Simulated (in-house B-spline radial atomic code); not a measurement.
Orbital energies and mean radii along the 90-electron series, configuration 1s2 2s2 2p6 3s2 3p6 3d10 4s2 4p6 4d10 4f14 5s2 5p6 5d10 5f5/2(4) 6s2 6p6. The effective charge is n√(-2ε), a non-relativistic measure. Computed with a B-spline radial code for spherical atoms: Dirac-Hartree-Fock, jj configuration that fills j = l - 1/2 first, finite nuclei.

For ions that NIST doesn't list, the configuration is carried over from the isoelectronic series.

```json
{"ion": "U2+", "Z": "92", "energy of 5f5/2 (Eh)": "-0.6897", "mean radius of 5f5/2 (bohr)": "1.4885", "energy of 5p1/2 (Eh)": "-10.43", "mean radius of 5p1/2 (bohr)": "0.70129", "effective charge of 5f5/2": "5.8724"}
{"ion": "Np3+", "Z": "93", "energy of 5f5/2 (Eh)": "-1.2438", "mean radius of 5f5/2 (bohr)": "1.3125", "energy of 5p1/2 (Eh)": "-11.495", "mean radius of 5p1/2 (bohr)": "0.68478", "effective charge of 5f5/2": "7.886"}
{"ion": "Pu4+", "Z": "94", "energy of 5f5/2 (Eh)": "?", "mean radius of 5f5/2 (bohr)": "?", "energy of 5p1/2 (Eh)": "?", "mean radius of 5p1/2 (bohr)": "?", "effective charge of 5f5/2": "?"}
{"ion": "Am5+", "Z": "95", "energy of 5f5/2 (Eh)": "-2.5685", "mean radius of 5f5/2 (bohr)": "1.1178", "energy of 5p1/2 (Eh)": "-13.903", "mean radius of 5p1/2 (bohr)": "0.65327", "effective charge of 5f5/2": "11.333"}
{"ion": "Cm6+", "Z": "96", "energy of 5f5/2 (Eh)": "-3.3223", "mean radius of 5f5/2 (bohr)": "1.0519", "energy of 5p1/2 (Eh)": "-15.223", "mean radius of 5p1/2 (bohr)": "0.6383", "effective charge of 5f5/2": "12.889"}
{"ion": "Bk7+", "Z": "97", "energy of 5f5/2 (Eh)": "-4.1315", "mean radius of 5f5/2 (bohr)": "0.99714", "energy of 5p1/2 (Eh)": "-16.613", "mean radius of 5p1/2 (bohr)": "0.62385", "effective charge of 5f5/2": "14.373"}
{"ion": "Cf8+", "Z": "98", "energy of 5f5/2 (Eh)": "-4.9937", "mean radius of 5f5/2 (bohr)": "0.9503", "energy of 5p1/2 (Eh)": "-18.073", "mean radius of 5p1/2 (bohr)": "0.60989", "effective charge of 5f5/2": "15.801"}
{"ion": "Es9+", "Z": "99", "energy of 5f5/2 (Eh)": "-5.907", "mean radius of 5f5/2 (bohr)": "0.9094", "energy of 5p1/2 (Eh)": "-19.6", "mean radius of 5p1/2 (bohr)": "0.59642", "effective charge of 5f5/2": "17.186"}
{"ion": "Fm10+", "Z": "100", "energy of 5f5/2 (Eh)": "?", "mean radius of 5f5/2 (bohr)": "?", "energy of 5p1/2 (Eh)": "?", "mean radius of 5p1/2 (bohr)": "?", "effective charge of 5f5/2": "?"}
{"ion": "Md11+", "Z": "101", "energy of 5f5/2 (Eh)": "-7.8813", "mean radius of 5f5/2 (bohr)": "0.84061", "energy of 5p1/2 (Eh)": "-22.855", "mean radius of 5p1/2 (bohr)": "0.57082", "effective charge of 5f5/2": "19.851"}
{"ion": "No12+", "Z": "102", "energy of 5f5/2 (Eh)": "-8.9401", "mean radius of 5f5/2 (bohr)": "0.81116", "energy of 5p1/2 (Eh)": "-24.583", "mean radius of 5p1/2 (bohr)": "0.55866", "effective charge of 5f5/2": "21.143"}
{"ion": "Lr13+", "Z": "103", "energy of 5f5/2 (Eh)": "-10.046", "mean radius of 5f5/2 (bohr)": "0.78427", "energy of 5p1/2 (Eh)": "-26.377", "mean radius of 5p1/2 (bohr)": "0.54688", "effective charge of 5f5/2": "22.412"}
{"ion": "Rf14+", "Z": "104", "energy of 5f5/2 (Eh)": "-11.197", "mean radius of 5f5/2 (bohr)": "0.75957", "energy of 5p1/2 (Eh)": "-28.239", "mean radius of 5p1/2 (bohr)": "0.53548", "effective charge of 5f5/2": "23.661"}
{"ion": "Db15+", "Z": "105", "energy of 5f5/2 (Eh)": "-12.394", "mean radius of 5f5/2 (bohr)": "0.73676", "energy of 5p1/2 (Eh)": "-30.169", "mean radius of 5p1/2 (bohr)": "0.52443", "effective charge of 5f5/2": "24.894"}
{"ion": "Sg16+", "Z": "106", "energy of 5f5/2 (Eh)": "-13.636", "mean radius of 5f5/2 (bohr)": "0.71558", "energy of 5p1/2 (Eh)": "-32.168", "mean radius of 5p1/2 (bohr)": "0.51372", "effective charge of 5f5/2": "26.111"}
{"ion": "Bh17+", "Z": "107", "energy of 5f5/2 (Eh)": "-14.922", "mean radius of 5f5/2 (bohr)": "0.69584", "energy of 5p1/2 (Eh)": "-34.236", "mean radius of 5p1/2 (bohr)": "0.50333", "effective charge of 5f5/2": "27.315"}
{"ion": "Hs18+", "Z": "108", "energy of 5f5/2 (Eh)": "?", "mean radius of 5f5/2 (bohr)": "?", "energy of 5p1/2 (Eh)": "?", "mean radius of 5p1/2 (bohr)": "?", "effective charge of 5f5/2": "?"}
{"ion": "Mt19+", "Z": "109", "energy of 5f5/2 (Eh)": "-17.626", "mean radius of 5f5/2 (bohr)": "0.66006", "energy of 5p1/2 (Eh)": "-38.586", "mean radius of 5p1/2 (bohr)": "0.48343", "effective charge of 5f5/2": "29.687"}
{"ion": "Ds20+", "Z": "110", "energy of 5f5/2 (Eh)": "-19.044", "mean radius of 5f5/2 (bohr)": "0.64375", "energy of 5p1/2 (Eh)": "-40.869", "mean radius of 5p1/2 (bohr)": "0.4739", "effective charge of 5f5/2": "30.857"}
{"ion": "Rg21+", "Z": "111", "energy of 5f5/2 (Eh)": "-20.504", "mean radius of 5f5/2 (bohr)": "0.62837", "energy of 5p1/2 (Eh)": "-43.227", "mean radius of 5p1/2 (bohr)": "0.46462", "effective charge of 5f5/2": "32.019"}
{"ion": "Cn22+", "Z": "112", "energy of 5f5/2 (Eh)": "-22.007", "mean radius of 5f5/2 (bohr)": "0.61382", "energy of 5p1/2 (Eh)": "-45.662", "mean radius of 5p1/2 (bohr)": "0.45558", "effective charge of 5f5/2": "33.172"}
```

Fill in the row of Pu4+.

energy of 5f5/2 (Eh): -1.8738; mean radius of 5f5/2 (bohr): 1.2006; energy of 5p1/2 (Eh): -12.658; mean radius of 5p1/2 (bohr): 0.66876; effective charge of 5f5/2: 9.6794.

Fill in the row of Fm10+.

energy of 5f5/2 (Eh): -6.8699; mean radius of 5f5/2 (bohr): 0.87314; energy of 5p1/2 (Eh): -21.194; mean radius of 5p1/2 (bohr): 0.5834; effective charge of 5f5/2: 18.534.

Fill in the row of Hs18+.

energy of 5f5/2 (Eh): -16.252; mean radius of 5f5/2 (bohr): 0.67738; energy of 5p1/2 (Eh): -36.375; mean radius of 5p1/2 (bohr): 0.49324; effective charge of 5f5/2: 28.506.

How does the screening of 5f5/2 change?

Z less the effective charge goes from 86.13 at Z = 92 to 78.83 at Z = 112; as the effective charge is taken from the energy by the non-relativistic formula, relativistic binding enters this too.

Time and hardware: 21 timed runs behind this took 0.95 to 1.9 s of wall time each (median 1.6 s), on one thread (processor not recorded).
